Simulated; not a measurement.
C2H4IN, singlet: a pair in one relaxed arrangement.

Input (in.yaml):

```yaml
crystal:
  periodic: [false, false, false]
  atoms:
    - {symbol: C, position_ang: [-0.082450, -0.049620, -2.294870]}
    - {symbol: N, position_ang: [-0.964002, 0.615376, -1.988235]}
    - {symbol: H, position_ang: [0.741669, -0.670795, -2.572703]}
    - {symbol: C, position_ang: [-0.116789, 0.157059, 1.431380]}
    - {symbol: I, position_ang: [1.514923, -1.092813, 0.871067]}
    - {symbol: H, position_ang: [-0.614535, 0.471695, 0.518607]}
    - {symbol: H, position_ang: [-0.774201, -0.433445, 2.061726]}
    - {symbol: H, position_ang: [0.295385, 1.002543, 1.973128]}
basis:
  gaussian: {orbitals: "def2-TZVPPD.json"}
hamiltonian: {xc: {name: BLYP}, dispersion: d4}
```

The basis file named in the input lies beside it (Basis Set Exchange, JSON).

Launched with

```bash
dft run in.yaml --threads 4 --pin off --events-out ev --progress --plain --max-ram 9574MiB
```

What the program printed:

```
Functional definition: BLYP
  name "BLYP"
  cite "Becke, Phys. Rev. A 38, 3098 (1988) doi:10.1103/PhysRevA.38.3098"
  cite "Lee, Yang & Parr, Phys. Rev. B 37, 785 (1988) doi:10.1103/PhysRevB.37.785"
  parameter beta = 0.0042
  parameter a = 0.04918
  parameter b = 0.132
  parameter c = 0.2533
  parameter d = 0.349
  exchange = b88_x(beta = beta)
  correlation = lyp_c(a = a, b = b, c = c, d = d)
1177 factors; their error is unknown
mean field evaluation 1: about -11713.2004 eV, gradient 8.1e1 eV
mean field evaluation 2: about -11667.3368 eV, gradient 1.5e2 eV
mean field evaluation 4: about -11726.8072 eV, gradient 2.6e1 eV
mean field evaluation 8: about -11728.1317 eV, gradient 1.1e-1 eV
mean field evaluation 16: about -11728.0989 eV, gradient 4.3e-4 eV
mean field -11728.09892931 eV, -430.9996860612 hartree, gradient 7.9e-5 eV, S^2 0.000000; 0 other end points of the search recorded, 0 dependent functions left out
reference -11728.09930794 eV, -430.9996999757 hartree; 24, 24 occupied and 214, 214 virtual orbitals, 1177 factors
Total energy: -11728.39330807 eV, -431.0105042810 hartree
```

The lines “mean field evaluation” count trial sets of orbitals through the whole run, from several starts and some on an approximate energy, so they need not fall steadily or lie above the final value.

The run took about 1.3 s on 4 CPU threads of an Intel Xeon 6975P-C (shared host).
